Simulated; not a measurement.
A set of 12 reactions (group exchange), with CCSD(T)/CBS values in kJ/mol:

| reaction | ΔE |
| --- | --- |
| `C[Se]P` + `[AlH3]` → `C[Se][AlH2]` + PH₃ | -107.8 |
| `[SeH][InH2]` + `CCO` → `OC[CH2][InH2]` + H₂Se | 121.7 |
| `C[Te]C(F)(F)F` + `CC=N` → `C[Te]C(C)=N` + `FC(F)F` | -41.6 |
| `C[SiH2]N[SiH2]F` + `[BH2][GaH2]` → `[BH2][GaH][SiH2]C` + `N[SiH2]F` | 40.0 |
| `C[SiH](S)S` + `C=NC(=C)C` → `C=N[SiH](S)S` + `C=C(C)C` | -31.2 |
| `[GaH2][GaH2]` + `CB[TeH]` → `C[B]([GaH2])[TeH]` + `[GaH3]` | 48.4 |
| `OBBS` + `CC(C)CN` → `NCBO` + `CC(C)BS` | -61.4 |
| `[F][Ga]([F])[SiH3]` + `[CH3][AlH][BH]O` → `[CH3][Al]([SiH3])[BH]O` + `[F][GaH][F]` | 19.4 |
| `FC(F)(F)C[O][GaH2]` + CH₄ → `CC[O][GaH2]` + `FC(F)F` | 36.5 |
| `C[O][SnH2][Se]C` + `BF` → `C[Se]BF` + `C[O][SnH3]` | 13.8 |
| `[OH][GaH][F]` + `BC#C` → `[BH2][Ga]([OH])[F]` + `C#C` | 51.4 |
| `[OH][GeH2][O][SiH](O)O` + GeH₄ → `O[SiH](O)[GeH3]` + `[OH][GeH2][OH]` | 147.1 |

Calculated with an electronic-structure code (gas phase, PBE0-D4/def2-TZVP geometries, no zero-point term in ΔE). CCSD(T)/CBS adds triple-zeta CCSD(T) − MP2 to the extrapolated MP2 energy (def2 sets, frozen cores). This one scheme is used for every species. DFT in def2-TZVPP. B3LYP here is the variant with VWN-RPA as its local correlation; programs differ in this. Elements past krypton have def2 core potentials. For Ga, Ge, In, Se, Sn, Te outer-core shells are correlated without core-valence functions, which leaves a few kJ/mol of doubt a bond. Scalar relativity is left out up to krypton. Each species was taken in one conformer, which may not be the lowest. Close contacts that the SMILES don't draw, and that count in the energies: In···O 2.48 Å in `OC[CH2][InH2]`.

**Question.** Give the mean, mean absolute and largest difference (level minus CCSD(T)/CBS, kJ/mol) for: PBE-D4, r2SCAN-D4, PBE0-D4, B3LYP-D4, ωB97X-V, B2PLYP, PBE, PBE0, HF/def2-TZVPP, MP2/def2-TZVPP, SCS-MP2/def2-TZVPP, CCSD(T)/def2-TZVPP, HF/def2-QZVPP, CCSD/CBS(def2). (Best estimate.)

**Answer.** The calculation gave: 
```csv
level,mean,mean absolute,largest
PBE-D4,-2.5,8.4,-24.7
r2SCAN-D4,0.9,5.6,14.5
PBE0-D4,-0.7,6.1,-12.7
B3LYP-D4,2.7,3.6,10.3
ωB97X-V,2.1,3.7,11.0
B2PLYP,1.8,3.8,10.4
PBE,-2.6,10.2,-28.4
PBE0,-0.7,7.8,-15.9
HF/def2-TZVPP,9.0,10.6,32.0
MP2/def2-TZVPP,-0.9,4.3,-12.2
SCS-MP2/def2-TZVPP,0.8,3.7,8.7
CCSD(T)/def2-TZVPP,-0.9,2.5,-10.8
HF/def2-QZVPP,9.5,11.1,31.9
CCSD/CBS(def2),1.1,1.8,3.8
```

The largest T1 diagnostic in the set is 0.016, for `OBBS` (customary mark 0.02).

CCSD(T)/CBS is a level of theory with its own doubt, and the functionals carry their triple-zeta basis error, so these figures describe this set and don't rank the functionals.

Wall times of runs on species here (3 to 16 atoms): PBE-D4/def2-TZVPP single point (47 runs), 0.3 to 15 s each on 2 to 4 threads, plus one NVIDIA H100 GPU for 2 of the runs; r2SCAN-D4/def2-TZVPP single point (47 runs), 0.6 to 23 s each on 2 to 4 threads, plus one NVIDIA H100 GPU for 2 of the runs; MP2/def2-QZVPP single point (33 runs), 5 s to 19 min each on 2 to 4 threads, plus one NVIDIA H100 GPU for 2 of the runs; PBE0-D4/def2-TZVP vibrational analysis (40 runs), 1.7 s to 4.6 min each on 2 to 4 threads. They ran on various AMD EPYC, Arm Neoverse and Intel Xeon processors (where recorded). Some hosts and some GPUs were shared with other jobs. The program was a development build.
